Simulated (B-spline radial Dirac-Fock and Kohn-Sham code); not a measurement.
# The L2-M23M23 Auger spectrum of Lr⁶⁷⁺

System: the Lr⁶⁷⁺ ion, configuration [Ar] 3d10 4s2 4p6.

The run's input, task.json:

```json
{"items": [{
  "Z": 103,
  "q": 67,
  "cfg": [[1, 0, 2], [2, 0, 2], [2, 1, 6], [3, 0, 2], [3, 1, 6], [3, 2, 10], [4, 0, 2], [4, 1, 6]],
  "A": 266,
  "rrms": 5.9465,
  "do": ["binding", "quiet", "double"]
}]}
```

Run with: `python xray_run.py task.json out`

These are calculated numbers from a radial finite-basis atomic code; the model is ΔSCF Dirac-Fock with Breit, self-energy and vacuum polarisation, finite nucleus, configuration average. The two-hole levels come from diagonalising the Coulomb interaction among the jj configurations; intensities are independent-particle Coulomb rates. Kinetic energies are from the vacuum level. Electron correlation is not included.

```
kinetic energy (eV)  J  leading jj holes (weight)  leading LS term (weight)  intensity (%)
             9982.6  0                M2M2 (1.00)                ³P0 (0.66)           31.1
            11680.1  2                M2M3 (1.00)                ¹D2 (0.67)           46.5
            11694.2  1                M2M3 (1.00)                ³P1 (1.00)           21.6
            13345.5  0                M3M3 (1.00)                ¹S0 (0.66)            0.5
            13374.5  2                M3M3 (1.00)                ³P2 (0.67)            0.4
```

The strongest line, by its leading LS label ¹D2, lies at 11680.1 eV. The mean weight of the leading component is 1.00 in jj and 0.73 in LS coupling, so jj labels describe these levels better.
